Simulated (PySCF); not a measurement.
Ionisation of 1-aminopiperidine

Parent: 1-aminopiperidine, `NN1CCCCC1` (C5H12N2). Optimised structure (Å), atoms numbered from 1:
```
N     2.1827   -1.1878    0.0819
N     0.9538   -0.5746    0.3454
C    -0.1165   -1.3003   -0.3041
C    -1.4739   -0.7463    0.0996
C    -1.5609    0.7464   -0.1931
C    -0.3900    1.4754    0.4529
C     0.9327    0.8423    0.0474
H     2.8462   -0.9124    0.8034
H     2.5665   -0.8651   -0.8169
H    -0.0153   -1.2510   -1.4161
H    -0.0153   -2.3582   -0.0230
H    -2.2688   -1.2982   -0.4268
H    -1.6176   -0.9200    1.1796
H    -1.5312    0.9058   -1.2864
H    -2.5194    1.1606    0.1584
H    -0.3879    2.5430    0.1809
H    -0.4816    1.4200    1.5509
H     1.7668    1.3193    0.5882
H     1.1147    1.0195   -1.0426
```

Computed at ωB97X-D3(BJ)/ma-def2-TZVP // PBE0-D3(BJ)/def2-SVP with PySCF (density fitting, grid level 2). The prefix ma- adds one diffuse s and one diffuse p function on all atoms but H. Thermal corrections: PBE0-D3(BJ)/def2-SVP frequencies, unscaled, ideal gas at 298.15 K and 1 bar, quasi-RRHO entropy.

Frontier levels of the parent: HOMO -8.77 eV, LUMO 1.18 eV.

Oxidation to the radical cation:
| Property | Result |
| --- | --- |
| Vertical ionisation energy (electronic) | 8.46 eV |
| Adiabatic ionisation energy (with zero-point energy) | 7.00 eV |
| Adiabatic, electronic part | 6.98 eV |
| Vertical gap at the product's structure | 5.62 eV |
| Inner reorganisation energy (four-point) | 2836 meV |
| Relaxation of product / of parent | 1475 / 1361 meV |
| ⟨S²⟩ of the product | 0.754 |
| Largest spin populations | N2 0.60, N1 0.36 |
| Largest changes of atomic charge | N2 0.28, N1 0.19, H (on N1) 0.11, H (on C7) 0.10 |
| Distances that move most (Å) | N1–N2 1.398 → 1.317; C7–H 1.119 → 1.102; C3–H 1.118 → 1.102; N1–H 1.029 → 1.018 |
| Potential in water | 4.68 V absolute, 0.16 V against Fc+/Fc computed at 4.52 V (solvation -22 → -243 kJ/mol) |

Solvents are IEF-PCM continua (electrostatics only, gas-phase structures); absolute potentials refer to an electron at rest in vacuum. Fc+/Fc in water, 4.52 V, is ωB97X-D3(BJ)/ma-def2-TZVP on PBE0-D3(BJ)/def2-SVP structures with GFN2-xTB thermal terms. Benchmark calculations put it near 5.0 V in acetonitrile and DMSO, so it is about 0.5 V low, and the value against it can read up to that much too high.

Measured values (NIST Chemistry WebBook, evaluated or the median of agreeing entries): vertical ionisation energy 8.63 eV (computed 8.46, difference -0.17).

Hardware: 1 thread of Arm Neoverse V1, shared with other jobs. Command: `OMP_NUM_THREADS=1 python redox_run.py task.json out`. Structures, frequencies and single points: 47 min.
